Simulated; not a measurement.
`C[CH2][GeH2][Cl]` and `[CH3][GeH2][Cl]` differ in one atom or group.

PBE0-D4/def2-TZVP geometries, multiplicity 1. Each molecule was computed in one conformer, which needn't be the lowest.

Scalar relativity is left out up to krypton.

| property | `C[CH2][GeH2][Cl]` |
| --- | --- |
| zero-point energy (PBE0-D4/def2-TZVP) / kJ/mol | 217.1 |
| HOMO–LUMO gap (ωB97M-V/def2-TZVPP) / eV | 12.49 |
| HOMO–LUMO gap (PBE0/def2-TZVPP) / eV | 8.41 |
| LUMO energy (B3LYP/def2-TZVPP) / eV | -0.12 |
| HOMO energy (ωB97M-V/def2-TZVPP) / eV | -10.46 |
| size of the dipole moment (ωB97M-V/def2-TZVPP) / D | 2.50 |

(1) What does the change do to each property? (Best estimate.)

Results:

(1) The program gave:
| property | `[CH3][GeH2][Cl]` | shift |
| --- | --- | --- |
| zero-point energy (PBE0-D4/def2-TZVP) / kJ/mol | 141.2 | -75.9 |
| HOMO–LUMO gap (ωB97M-V/def2-TZVPP) / eV | 12.78 | 0.29 |
| HOMO–LUMO gap (PBE0/def2-TZVPP) / eV | 8.65 | 0.24 |
| LUMO energy (B3LYP/def2-TZVPP) / eV | -0.12 | 0.00 |
| HOMO energy (ωB97M-V/def2-TZVPP) / eV | -10.73 | -0.27 |
| size of the dipole moment (ωB97M-V/def2-TZVPP) / D | 2.44 | -0.06 |

The zero-point energy changes by -75.9 kJ/mol with -9 modes. Dipoles are sizes alone; their direction can turn.

B3LYP here is the variant with VWN-RPA as its local correlation; programs differ in this.

Positive LUMOs are unbound, so they and the gaps depend on the basis.

Wall times of runs on species here (8 to 11 atoms): PBE0-D4/def2-TZVPP single point (2 runs), 2.9 to 3.5 s each; B97M-V/def2-TZVPP single point (2 runs), 8.5 to 11 s each; wB97M-V/def2-TZVPP single point (2 runs), 11 to 14 s each; PBE0-D4/def2-TZVP relaxation (2 runs), 16 to 18 s each; PBE0-D4/def2-TZVP vibrational analysis (2 runs), 1.7 to 2.3 min each. They ran on 2 to 4 threads (processor not recorded). The program was a development build.
